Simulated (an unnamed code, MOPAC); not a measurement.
Molecule: HBr₂, charge -1, multiplicity 1. SMILES: Br.[Br-]
Geometry from a B3LYP-D3(BJ)/def2-TZVP (unnamed code) optimisation:
```xyz
3

Br     0.0000     0.0000    -1.7252
H      0.0000     0.0000     0.0000
Br     0.0000     0.0000     1.7252
```
Charge -1, spin multiplicity 1.

Unscaled harmonic wavenumbers (cm⁻¹) in rising order, each level at its own minimum reached from this structure; the order of modes can differ between levels, and a negative number is imaginary. B3LYP-D3(BJ)/def2-TZVP (unnamed code): 196, 714, 714, 789.

PM6 (MOPAC): 217, 601, 601, 1464. Zero-point energy 4.1 against 3.4 kcal/mol; where all levels lie over 400 cm⁻¹, the wavenumbers are on average 1.180 times those of B3LYP-D3(BJ)/def2-TZVP.

PM7 (MOPAC): 221, 539, 539, 793. Zero-point energy 3.0 against 3.4 kcal/mol; where all levels lie over 400 cm⁻¹, the wavenumbers are on average 0.839 times those of B3LYP-D3(BJ)/def2-TZVP.

HF/3-21G (unnamed code): 196, 765, 787, 787. Zero-point energy 3.6 against 3.4 kcal/mol; where all levels lie over 400 cm⁻¹, the wavenumbers are on average 1.058 times those of B3LYP-D3(BJ)/def2-TZVP.

B3LYP/6-31G* with LANL2DZ past Ar (unnamed code): 178, 671, 671, 946. Zero-point energy 3.5 against 3.4 kcal/mol; where all levels lie over 400 cm⁻¹, the wavenumbers are on average 1.027 times those of B3LYP-D3(BJ)/def2-TZVP.
